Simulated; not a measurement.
Mn+, configuration [Ar] 3d5 4s1. Calculated with a radial shooting solver on a logarithmic mesh with Libxc functionals: Dirac Kohn-Sham, PBE, spin-unpolarised, spherical densities, finite nucleus; open shells are shared between the two j in proportion to 2j + 1; Fermi nuclear charge, rms radius 3.7057 fm.

Normalised radial functions P(r) = r R(r) (large component), r in bohr:

r          2p3/2
0.008778  0.0331
0.01006   0.0428
0.01143   0.0543
0.0131    0.0697
0.015     0.0893
0.01719   0.1139
0.01954   0.1429
0.02238   0.1809
0.02564   0.2280
0.02938   0.2857
0.03339   0.3513
0.03825   0.4346
0.04383   0.5332
0.05021   0.6483
0.05707   0.7718
0.06538   0.9186
0.07491   1.0790
0.08514   1.2387
0.09754   1.4115
0.1117    1.5789
0.128     1.7297
0.1455    1.8450
0.1667    1.9260
0.191     1.9523
0.2188    1.9146
0.2487    1.8173
0.2849    1.6518
0.3264    1.4335
0.371     1.1965
0.4251    0.9336
0.487     0.6833
0.5579    0.4656
0.6341    0.3014
0.7265    0.1738
0.8323    0.0905
0.9536    0.0420
1.084     0.0182
1.242     0.0065
1.423     0.0020
1.63      0.0005
1.852     0.0001
2.122     0.0000
2.431     0.0000
2.763     0.0000
3.166     0.0000
3.627     0.0000
4.156     0.0000
4.723     0.0000
5.411     0.0000
6.2       0.0000
7.103     0.0000
8.073     0.0000
9.249     0.0000

2p3/2: eigenvalue -634.67 eV, 0 radial nodes, <r> = 0.248 bohr, 90 % of the charge inside 0.406 bohr.

Cost: the run behind this took 0.1 s of wall time on one thread (processor not recorded).
